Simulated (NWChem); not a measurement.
```csv
,SMILES,formula,geometry optimised at
A,F[Se]S,HSeSF,PBE0/def2-SVP
B,F[Te]S,HTeSF,PBE0/def2-SVP
C,[F][Zn][SH],ZnHSF,PBE0/def2-SVP
D,[OH][In]([OH])[PH2],InPH4O2,PBE0/def2-SVP
```

**Question.** Rank by static isotropic polarisability, lowest first, as NWChem gives it at CAM-B3LYP/def2-SVPD; def2 core potentials past Kr. Flexible species stand in one conformer each, which need not be the lowest.

**Answer.** C (43.2 bohr³), A (50.4 bohr³), B (62.1 bohr³), D (73.7 bohr³)
